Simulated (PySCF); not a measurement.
PySCF input:

```python
from pyscf import gto, scf, dft

mol = gto.M(
    atom='''
    Si   -0.47559465   -0.23959751   -0.40653097
    O     0.72703529    0.26806601    0.61322182
    H     0.84204278    1.20983695    0.78565901
    ''',
    basis='def2-tzvpd',
    charge=0,
    spin=1,
    verbose=4,
)

mf = dft.UKS(mol, xc='bp86').density_fit(auxbasis='def2-universal-jkfit')
mf.grids.level = 3
mf.conv_tol = 1e-9
mf.max_cycle = 100
mf.max_memory = 1500
mf.kernel()
if not mf.converged:
    mf = mf.newton()
    mf.kernel(mf.make_rdm1())
for _ in range(2):
    mo, _, stable, _ = mf.stability(return_status=True)
    if stable:
        break
    mf.kernel(mf.make_rdm1(mo, mf.mo_occ))
mf.analyze()
```

Question: What final total energy does it print?

Answer: -365.35551 Eh (BP86/def2-TZVPD).

It need not be the lowest isomer of its formula.
